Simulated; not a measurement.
Program: an electronic-structure code.

Input file:

```yaml
crystal:
  periodic: [false, false, false]
  atoms:
    - { symbol: C, position_ang: [-2.19228, 0.57584, 1.272208] }
    - { symbol: Si, position_ang: [-0.719603, 1.320866, 0.332058] }
    - { symbol: O, position_ang: [0.733583, 0.399845, 0.580258] }
    - { symbol: C, position_ang: [0.911458, -0.961436, 0.121254] }
    - { symbol: Si, position_ang: [1.982219, -0.943232, -1.483324] }
    - { symbol: H, position_ang: [-1.991143, 0.55223, 2.347166] }
    - { symbol: H, position_ang: [-2.405393, -0.445121, 0.939332] }
    - { symbol: H, position_ang: [-3.088803, 1.181597, 1.099357] }
    - { symbol: H, position_ang: [-0.378377, 2.687527, 0.83985] }
    - { symbol: H, position_ang: [-1.052082, 1.374862, -1.142066] }
    - { symbol: H, position_ang: [1.433806, -1.508496, 0.912734] }
    - { symbol: H, position_ang: [-0.044391, -1.477945, -0.053509] }
    - { symbol: H, position_ang: [3.334039, -0.364969, -1.183319] }
    - { symbol: H, position_ang: [2.153013, -2.340987, -2.025913] }
    - { symbol: H, position_ang: [1.302255, -0.101281, -2.526788] }
basis:
  gaussian: { orbitals: "6-31G" }
hamiltonian:
  xc: pbe0
  dispersion: d4
neb:
  order_check: false
  images: 7
  f_tol: 0.05
  max_iterations: 8
  initial_path: idpp
  final_atoms:
    - { symbol: C, position_ang: [-2.18724943, 0.4904557, 1.31418454] }
    - { symbol: Si, position_ang: [-0.88182623, 1.25077043, 0.16276619] }
    - { symbol: O, position_ang: [0.69758341, 0.58592044, 0.45523109] }
    - { symbol: C, position_ang: [1.04373186, -0.79873025, 0.21130552] }
    - { symbol: Si, position_ang: [2.01876605, -0.91253356, -1.44915532] }
    - { symbol: H, position_ang: [-1.93878249, 0.68520275, 2.36158916] }
    - { symbol: H, position_ang: [-2.26128354, -0.59290018, 1.17362522] }
    - { symbol: H, position_ang: [-3.17028256, 0.92628682, 1.10303682] }
    - { symbol: H, position_ang: [-0.71453671, 2.71751471, 0.41380679] }
    - { symbol: H, position_ang: [-1.28894175, 1.00651499, -1.27299196] }
    - { symbol: H, position_ang: [1.67732427, -1.12889575, 1.04083572] }
    - { symbol: H, position_ang: [0.16308891, -1.45848648, 0.1936817] }
    - { symbol: H, position_ang: [2.35832473, -2.34718715, -1.77148707] }
    - { symbol: H, position_ang: [1.17369571, -0.35483176, -2.5604958] }
    - { symbol: H, position_ang: [3.28868876, -0.11980071, -1.3466346] }
  relax_end_points: true
```

Run as:

```bash
$ dft run input.yaml --threads 1 --pin off --max-ram 2048MiB --backend cpu --events-out ev --progress --plain --runs-dir out
```

Task: Does this input run?

Result: The input was rejected before any iteration.

```
Error: invalid value for `basis.gaussian`: such a run doesn't read neb.relax_end_points; remove what it names
```

The PBE0-D4/6-31G path search behind this (15 atoms in its input) lasted 0.06 s of wall time on one thread of Intel Xeon at 2.5 GHz (Skylake/Cascade Lake). The host was shared, and the program was a development build.
